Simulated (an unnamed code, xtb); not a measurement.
## Ranking isomers of CH4AlFS

3 gas-phase structures of CH4AlFS, found in a search over its isomers (lower ones may exist). Each was relaxed with GFN2-xTB; where two conformers were screened, the lower at r2SCAN-D4/def2-SVP is listed:

A. `C[S][AlH][F]`, a singlet
B. `[CH3][Al]([F])[SH]`, a singlet
C. `[F][Al@@H-]1[CH2][SH+]1`, a singlet

Problem. Estimate their order in r2SCAN-D4/def2-SVP energy at these geometries, lowest first.

Solution. Calculated order at r2SCAN-D4/def2-SVP: B (0.0), A (18.1), C (41.2) kcal/mol.

Energies above the lowest of each column, in kcal/mol; the last columns are at PBE0-D3(BJ)/def2-SVP geometries:

| structure | GFN2-xTB | HF/STO-3G | r2SCAN-D4/def2-SVP | PBE0-D3(BJ)/def2-SVP | CCSD(T)/def2-TZVP |
| --- | --- | --- | --- | --- | --- |
| B | 2.3 | 0.0 | 0.0 | 0.0 | 0.0 |
| A | 0.0 | 13.2 | 18.1 | 16.9 | 16.2 |
| C | 24.4 | 42.8 | 41.2 | 38.9 | 39.0 |

CCSD(T)/def2-TZVP puts B lowest; GFN2-xTB picks A. Flexible structures stand in one conformer each, not always the lowest.

Programs: unnamed code, xtb 6.7.1.

Wall time of the runs with 8 atoms in the input: unnamed code (15 runs), 0.33 s to 2 min each. They ran on 2 threads of Intel Xeon at 2.5 GHz (Skylake/Cascade Lake). The times give a sense of scale. The hosts were shared, so the times are rough. The unnamed code was a development build.
